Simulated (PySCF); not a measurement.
**A survey of 31P NMR shifts**

PySCF 2.14 calculation with geometry: GFN2-xTB and PBE0/pcSseg-1 with gauge-including orbitals; non-relativistic Hamiltonian, single conformer, one averaged value for each set of equivalent atoms, gas phase.

Shieldings were converted by a linear fit to measured shifts: 31P (scatter 18.1 ppm rms vs H3PO4, solution or neat liquid). Occasional misses reach two or three times the rms, and more in compound classes unlike the fitted ones.

Question: Give the 31P shifts of `CSc1cncpc1`, `Clc1ncccp1`.

Answer: 
```csv
compound,environment,δ (ppm)
CSc1cncpc1,"phosphorus bonded to 2 C, in a 6-membered ring",179.0
Clc1ncccp1,"phosphorus bonded to 2 C, in a 6-membered ring",184.9
```

Question: Match the shifts 217.0, 185.8, 149.6, -27.5, -60.9 ppm to `C[P@]1(=S)C=C1C(F)(F)F`, `COc1scpc1C#N`, `Clc1ccncp1`, `S=[PH2]c1ccccn1`, `CSc1ccpcn1`.

Answer: 217.0: COc1scpc1C#N (phosphorus bonded to 2 C, in a 5-membered ring); 185.8: Clc1ccncp1 (phosphorus bonded to 2 C, in a 6-membered ring); 149.6: CSc1ccpcn1 (phosphorus bonded to 2 C, in a 6-membered ring); -27.5: S=[PH2]c1ccccn1 (phosphorus bonded to C, S, 2 H); -60.9: C[P@]1(=S)C=C1C(F)(F)F (phosphorus bonded to 3 C, S, in a 3-membered ring).

Timing: 7 timed runs behind this (PBE0/pcSseg-1 NMR shielding; inputs of 10 to 14 atoms) took 14 to 75 s of wall time each (median 28 s), on one thread of Arm Neoverse V1 or Arm Neoverse V2 (where recorded). Some hosts were shared with other jobs.
